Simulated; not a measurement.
Minus the highest occupied eigenvalue as an estimate of the ionisation energy, Ti to Ti19+. The LB94 potential has the -1/r tail that LDA and GGA lack but no energy functional. Method: scalar-relativistic Kohn-Sham, LB94 model potential, spin-polarised, spherical densities, finite nucleus; open shells are filled with parallel spins first; Fermi nuclear charge, rms radius 3.5921 fm; computed with a radial shooting solver on a logarithmic mesh with Libxc functionals.

species  configuration     HOMO  -e(HOMO) (eV)  <r> (bohr)  IE, NIST (eV)       kind
Ti        [Ar] 3d2 4s2  4s down          7.115        3.42          6.828       exp.
Ti+       [Ar] 3d2 4s1    4s up         14.949        3.01         13.576       exp.
Ti2+          [Ar] 3d2    3d up         27.823        1.38         27.492       exp.
Ti3+          [Ar] 3d1    3d up         43.774        1.24         43.267       exp.
Ti4+              [Ar]       3p         98.323        1.03          99.30       exp.
Ti5+      [Ne] 3s2 3p5  3p down         119.12       0.997         119.53  semi-emp.
Ti6+      [Ne] 3s2 3p4  3p down         140.93       0.965          140.7  semi-emp.
Ti7+      [Ne] 3s2 3p3    3p up         166.96       0.941          170.5  semi-emp.
Ti8+      [Ne] 3s2 3p2    3p up         190.88       0.915          192.1  semi-emp.
Ti9+      [Ne] 3s2 3p1    3p up         215.69       0.889          215.9       exp.
Ti10+         [Ne] 3s2       3s         266.79       0.860          265.1  semi-emp.
Ti11+         [Ne] 3s1    3s up         294.56       0.843         291.50  semi-emp.
Ti12+             [Ne]       2p         779.02       0.284         787.67       exp.
Ti13+     [He] 2s2 2p5  2p down         855.40       0.278            864  semi-emp.
Ti14+     [He] 2s2 2p4  2p down         933.28       0.271            945  semi-emp.
Ti15+     [He] 2s2 2p3    2p up         1033.9       0.264           1043  semi-emp.
Ti16+     [He] 2s2 2p2    2p up         1119.2       0.259         1130.2  semi-emp.
Ti17+     [He] 2s2 2p1    2p up         1205.8       0.253         1220.3  semi-emp.
Ti18+         [He] 2s2       2s         1338.4       0.291         1346.3  semi-emp.
Ti19+         [He] 2s1    2s up         1422.0       0.287         1425.3     theory

Reference values: NIST Atomic Spectra Database (exp. = measured, semi-emp. = semi-empirical, theory = theoretical value adopted there). Open shells are spherical and high-spin; term and fine-structure splittings are not resolved.

Run times: 20 timed runs behind this took 0.04 to 2.7 s of wall time each (median 0.08 s), on one thread (processor not recorded).
